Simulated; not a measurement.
Exchange energies: the exact (Fock) value of the Kohn-Sham orbitals and density-functional approximations, as 100 (|E| - |E exact|)/|E exact|, negative where the magnitude is too small. Species: Mc [Rn] 5f14 6d10 7s2 7p3; Hg2+ [Xe] 4f14 5d10; Mg9+ [He] 2s1; Er39+ [Ar] 3d10 4s1. All-electron calculation, non-relativistic Kohn-Sham, r2SCAN, spin-polarised, spherical densities, point nucleus; meta-GGA in the generalised Kohn-Sham scheme. Program: a radial shooting solver on a logarithmic mesh with Libxc functionals. Every spin shell is full or empty, so the densities are truly spherical. Functionals are evaluated on that one density, not self-consistently.

| functional | Mc | Hg2+ | Mg9+ | Er39+ |
|---|---|---|---|---|
| exact (hartree) | -620.501 | -344.859 | -8.28331 | -201.567 |
| LDA | -3.27 | -3.81 | -13.25 | -5.32 |
| PBE | -0.37 | -0.35 | -1.38 | -0.62 |
| OPTX | +2.26 | +1.90 | -0.23 | +1.14 |
| AM05 | -3.13 | -3.61 | -10.36 | -4.84 |
| EV93 | -0.64 | -0.51 | +4.17 | -0.21 |
| TPSS | -0.54 | -0.43 | +0.34 | -0.46 |
| r2SCAN | -0.29 | -0.17 | -0.25 | -0.22 |
| Tao-Mo | -0.86 | -0.84 | +0.44 | -0.99 |

Time and hardware: 4 timed runs behind this needed 0.13 to 0.51 s of wall time each, on one thread (processor not recorded).
